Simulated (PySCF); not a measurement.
**Computed data sheet: `c1cc[s+]cc1C(C)(C)C`**

C₉H₁₃S (charge +1).
Bonds: C1–C2, C2–C3, C2–C4, C2–C5, C5–C6 (aromatic), C6–C7 (aromatic), C7–C8 (aromatic), C8–S9 (aromatic), S9–C10 (aromatic), C5–C10 (aromatic). Hydrogens: H11, H12, H13 on C1; H14, H15, H16 on C3; H17, H18, H19 on C4; H20 on C6; H21 on C7; H22 on C8; H23 on C10.

Structural features include: aromatic ring with sulfur.

**GFN2-xTB geometry**

```
Point group of the GFN2-xTB geometry                  : Cs
Rotational constants A, B, C of the GFN2-xTB geometry : 2.187, 0.787, 0.663 GHz
```

**PBE0/pcSseg-1 ground state and GIAO shieldings, non-relativistic (PySCF)**

```
HOMO energy                                                 : -12.76 eV
LUMO energy                                                 : -7.62 eV
HOMO–LUMO gap                                               : 5.14 eV
Lowest Hirshfeld atomic charge                              : -0.11 e on C1/C3/C4
Highest Hirshfeld atomic charge                             : +0.33 e on S9
13C chemical shifts (computed TMS as zero) by class         : 172.7 (C5), 164.9 (C8), 160.6 (C10), 159.6 (C6), 142.4 (C7), 42.7 (C2), 32.2 (C1/C3/C4) ppm
1H chemical shifts (computed TMS as zero) by class          : 9.78 (H22), 9.68 (H23), 9.56 (H20), 9.18 (H21), 1.69 (H11/H12/H13/H14/H15/H16/H17/H18/H19) ppm
Isotropic shieldings of nuclei other than C and H, by class : 143 (S9) ppm
Mayer bond orders between heavy atoms                       : C1–C2 1.07, C2–C3 1.01, C2–C4 1.01, C2–C5 0.91, C5–C6 1.31, C6–C7 1.45, C7–C8 1.45, C8–S9 1.30, S9–C10 1.30, C10–C5 1.48
```

Monoisotopic mass of the ion (most abundant isotopes, electron mass counted): 153.0732 u.

The rotational constants make it an asymmetric top with κ = (2B − A − C)/(A − C) = -0.84, nearer the prolate limit (−1). With B = h/(8π²I), that is 505.379 GHz u Å² over I, the principal moments of inertia are 231.1, 642.3 and 761.9 u Å² (most abundant isotopes); the inertial defect Ic − Ia − Ib is -111.5 u Å² (zero for a rigid planar frame, negative otherwise).

Isolated species at its GFN2-xTB geometry, gas phase. NMR classes are plain means over equivalent atoms (diastereotopic ones count apart unless rotation or inversion swaps them), as if these changed places fast; in this geometry the members of some classes differ.

For the NMR shielding job (PBE0/pcSseg-1), the run took 59 s wall on one thread of an Arm Neoverse V1 (shared host).

The values belong to the conformer `[CH3:1][C:2]([CH3:3])([CH3:4])[c:5]1[cH:6][cH:7][cH:8][s+:9][cH:10]1`: C1–C2–C5–C6 180°.
